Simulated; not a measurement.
System: C$_{3}$H$_{7}$Si, net charge 0, doublet state. It need not be the lowest isomer of its formula. SMILES: C=[C]C[SiH3]
Coordinates optimised at B3LYP-D3(BJ)/def2-TZVP:
```xyz
11

C     -2.3345     0.3499    -0.0017
C     -1.1816    -0.0214     0.4870
C     -0.0118    -0.8308     0.1692
Si     1.5070     0.2437    -0.2041
H     -2.7052    -0.0460    -0.9509
H     -2.9825     1.0557     0.5070
H      0.2406    -1.5014     0.9966
H     -0.2072    -1.4668    -0.7092
H      1.2343     1.0974    -1.3819
H      1.8239     1.0980     0.9621
H      2.6656    -0.6358    -0.4935
```
Charge 0, spin multiplicity 2.

Quantity: atomisation energy (electronic, to ground-state atoms), in kJ/mol. Correlated levels leave the core frozen unless marked. UHF or UKS for open shells. No spin-orbit coupling. No relativistic terms. The coupled-cluster limit lacks core correlation, which all-electron functionals hold. CBS marks a two-point X^-3 extrapolation of the correlation energy; Hartree-Fock from the larger set. The bracket is a focal-point correction in the basis named.

| level | program | atomisation energy (kJ/mol) | minus last row |
|---|---|---|---|
| PBE/def2-TZVPD | unnamed code | 4043.1 | 54.9 |
| revPBE-D4/def2-TZVPD | unnamed code + dftd4 | 3983.6 | -4.6 |
| r2SCAN-D3(BJ)/def2-TZVPD | unnamed code + dftd3 | 4022.3 | 34.1 |
| PBE0-D3(BJ)/def2-TZVP | unnamed code + dftd3 | 4018.1 | 29.9 |
| PBE0/def2-QZVPP | unnamed code | 4005.2 | 17.0 |
| r2SCANh/def2-TZVPD | unnamed code | 3999.6 | 11.4 |
| HSE06-D3(BJ)/def2-TZVPD | unnamed code + dftd3 | 4018.6 | 30.4 |
| wB97M-V/def2-TZVPD | unnamed code | 3998.5 | 10.3 |
| B2GP-PLYP-D3(BJ)/def2-TZVPD | unnamed code + dftd3 | 3950.1 | -38.1 |
| B2GP-PLYP/def2-TZVPD | unnamed code | 3936.5 | -51.7 |
| PBE-QIDH/def2-TZVPD | unnamed code | 3965.2 | -23.0 |
| MP2/cc-pV(D+d)Z | unnamed code | 3705.2 | -283.0 |
| MP2/cc-pV(Q+d)Z | unnamed code | 3956.4 | -31.8 |
| RI-MP2/CBS(aug-cc-pV(T+d)Z,aug-cc-pV(Q+d)Z) | unnamed code | 3993.9 | 5.7 |
| SCS-MP2/cc-pV(D+d)Z | unnamed code | 3691.0 | -297.2 |
| CCSD(T)/cc-pV(D+d)Z | unnamed code | 3699.9 | -288.3 |
| CCSD(T)/cc-pV(T+d)Z | unnamed code | 3893.7 | -94.5 |
| CCSD(T)/cc-pwCVTZ | unnamed code | 3899.6 | -88.6 |
| RI-MP2/CBS(cc-pV(T+d)Z,cc-pV(Q+d)Z)+[CCSD(T)-MP2]/cc-pV(T+d)Z | unnamed code | 3990.2 | 2.0 |
| RI-MP2/CBS(aug-cc-pV(T+d)Z,aug-cc-pV(Q+d)Z)+[CCSD(T)-MP2]/aug-cc-pV(Q+d)Z | unnamed code | 3988.8 | 0.6 |
| CCSD(T)/CBS(aug-cc-pV(T+d)Z,aug-cc-pV(Q+d)Z) | unnamed code | 3988.2 | 0.0 |

The UHF reference is spin-contaminated (<S^2> 0.15 over the pure value in the largest basis).
